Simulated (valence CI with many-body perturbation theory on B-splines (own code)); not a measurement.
## Fr LVI: key properties

Level of theory: relativistic CI+MBPT: four valence electrons over a frozen Dirac-Fock core [Ar] 3d10, radial functions for each j: 11 s, 11 p, 9 d, 7 f, 5 g, 2 h, 1 i, with the one-electron correlation potential Σ1 (screened to all orders), the two-electron term Σ2, the three-electron term Σ3, Breit, model QED; selected single and double excitations, second order for the rest (own B-spline code, finite nucleus).

The last digits are not significant, and no measured levels were compared; by estimate large intervals hold to a few tenths of a per cent, small ones and those within an open d or f shell to about a per cent.

Levels are named by their leading jj configuration (3d3/2^4 stands for four electrons in 3d with j = 3/2), which in mixed levels can hold well under half, so a name can repeat and another be missing.

Rates and lifetimes use the calculated energies. Strong lines usually hold to 10 to 20 %, long lifetimes can be off by a factor of two.

What is the ground level?

(4s^2 4p1/2^2) J=0, composition 68 % 4s²4p² ³P + 31 % 4s²4p² ¹S.

Where does the other parity begin?

At (4s 4p1/2^2 4p3/2) J=2, 355.89 eV.

Name the longest-lived excited levels whose lifetime is computed, and their main decay.

(4s^2 4p1/2 4p3/2) J=2 at 229.56 eV lives 213 ns, mostly by E2 to (4s^2 4p1/2^2) J=0; (4s^2 4p1/2 4p3/2) J=1 at 224.20 eV lives 14.3 ns, mostly by M1 to (4s^2 4p1/2^2) J=0; (4s^2 4p3/2 4d5/2) J=4 at 703.25 eV lives 9.62 ns, mostly by M1 to (4s^2 4p1/2 4d5/2) J=3.

What are the static dipole polarisabilities of the lowest levels?

(4s^2 4p1/2^2) J=0 0.0113 bohr³, of which the core gives 0.000922.

What is the ionisation energy?

3558.5 eV; NIST lists 3556 ± 5 eV (theoretical).

Run time: the calculation behind this took 3.3 min on one thread of Arm Neoverse V1. The host was shared with other jobs.
